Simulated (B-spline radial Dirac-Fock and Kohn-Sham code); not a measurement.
Energy-loss ionisation edge N7 (4f7/2) of Fr

System: the Fr atom, configuration 1s2 2s2 2p6 3s2 3p6 3d10 4s2 4p6 4d10 4f14 5s2 5p6 5d10 6s2 6p6 7s1. Method: the first Born approximation with generalised oscillator strengths from a Dirac-Hartree-Slater potential (longitudinal and transverse terms; continuum final states only, so no white lines or fine structure). Computed with a radial B-spline solver. The edge is taken at 268.0 eV (tabulated value).

Input file task.json (cfg lists n, l and occupation; rrms is the nuclear radius in fm):

```json
{"items": [{
  "Z": 87,
  "q": 0,
  "cfg": [[1, 0, 2], [2, 0, 2], [2, 1, 6], [3, 0, 2], [3, 1, 6], [3, 2, 10], [4, 0, 2], [4, 1, 6], [4, 2, 10], [4, 3, 14], [5, 0, 2], [5, 1, 6], [5, 2, 10], [6, 0, 2], [6, 1, 6], [7, 0, 1]],
  "A": 223,
  "rrms": 5.6951,
  "do": "eels",
  "beams": [[60, 10], [60, 20], [60, 50], [60, 100], [80, 5], [80, 20], [100, 100], [120, 10], [120, 20], [120, 50], [200, 5], [200, 10], [300, 5], [300, 50]],
  "edges": {"N7": 268.0}
}]}
```

Launch: `python xray2_run.py task.json out`

Partial cross sections σ(β, Δ) in barn, integrated over a window Δ above the edge and up to the collection semi-angle β, for parallel illumination:

| E₀ (kV) | β (mrad) | Δ = 25 eV | Δ = 50 eV | Δ = 100 eV | Δ = 200 eV | Δ = 300 eV |
| --- | --- | --- | --- | --- | --- | --- |
| 60 | 10 | 572 | 1250 | 5260 | 18600 | 28500 |
| 60 | 20 | 1070 | 2160 | 8160 | 29000 | 45400 |
| 60 | 50 | 2340 | 4180 | 12300 | 40400 | 64100 |
| 60 | 100 | 2910 | 5090 | 13900 | 43700 | 69400 |
| 80 | 5 | 299 | 678 | 2930 | 10200 | 15200 |
| 80 | 20 | 1010 | 2010 | 7380 | 26300 | 41500 |
| 100 | 100 | ? | ? | ? | ? | ? |
| 120 | 10 | 519 | 1110 | 4610 | 16800 | 26400 |
| 120 | 20 | 938 | 1820 | 6420 | 22700 | 36100 |
| 120 | 50 | 1650 | 2940 | 8480 | 27700 | 44200 |
| 200 | 5 | 296 | 669 | 2950 | 10800 | 16900 |
| 200 | 10 | 500 | 1040 | 4170 | 15300 | 24300 |
| 300 | 5 | 302 | 674 | 2940 | 11000 | 17300 |
| 300 | 50 | 1050 | 1890 | 5570 | 18400 | 29500 |

Q: Give the row for 100 kV and 100 mrad.

A: 2010 b for 25 eV, 3550 b for 50 eV, 9880 b for 100 eV, 31600 b for 200 eV, 50400 b for 300 eV.
